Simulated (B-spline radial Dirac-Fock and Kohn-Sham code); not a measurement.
These are calculated numbers from a radial atomic solver; the model is Dirac-Fock densities.

Q: This computed X-ray form factor belongs to an atom or ion in its tabulated ground configuration. Which?

```
sin θ/λ (Å⁻¹)      f₀
          0.2  36.172
         0.45  33.143
          0.7  28.872
          0.9  25.335
          1.2  20.742
          1.4  18.328
          1.6  16.363
          2.5  10.239
            3   7.919
```

A: Lu³⁴⁺, with 37 electrons in [Kr] 4d1. f₀ tends to the number of electrons as s goes to zero, which the first rows give only roughly, and the rate of fall reflects the nuclear charge, 71.

Q: This computed X-ray form factor belongs to an atom or ion in its tabulated ground configuration. Which?

| sin θ/λ (Å⁻¹) | f₀ |
| --- | --- |
| 0.1 | 19.755 |
| 0.25 | 18.546 |
| 0.5 | 15.099 |
| 1.4 | 6.506 |
| 1.6 | 5.887 |
| 2 | 4.907 |
| 3.5 | 2.154 |
| 5 | 1.294 |
| 6 | 1.090 |

A: Se¹⁴⁺, with 20 electrons in [Ar] 3d2. f₀ tends to the number of electrons as s goes to zero, which the first rows give only roughly, and the rate of fall reflects the nuclear charge, 34.

Q: This computed X-ray form factor belongs to an atom or ion in its tabulated ground configuration. Which?

```
sin θ/λ (Å⁻¹)     f₀
          0.1  4.999
         0.25  4.995
          0.3  4.992
         0.35  4.990
          0.7  4.959
          0.8  4.946
          1.1  4.899
          1.4  4.838
          1.6  4.790
```

A: Th⁸⁵⁺, with 5 electrons in [He] 2s2 2p1. f₀ tends to the number of electrons as s goes to zero, which the first rows give only roughly, and the rate of fall reflects the nuclear charge, 90.

Q: This computed X-ray form factor belongs to an atom or ion in its tabulated ground configuration. Which?

```
sin θ/λ (Å⁻¹)     f₀
         0.35  5.853
         0.45  5.760
          0.5  5.705
          0.7  5.443
          0.8  5.288
          1.1  4.759
          1.2  4.569
          1.6  3.803
            5  1.245
```

A: Ge²⁶⁺, with 6 electrons in [He] 2s2 2p2. f₀ tends to the number of electrons as s goes to zero, which the first rows give only roughly, and the rate of fall reflects the nuclear charge, 32.
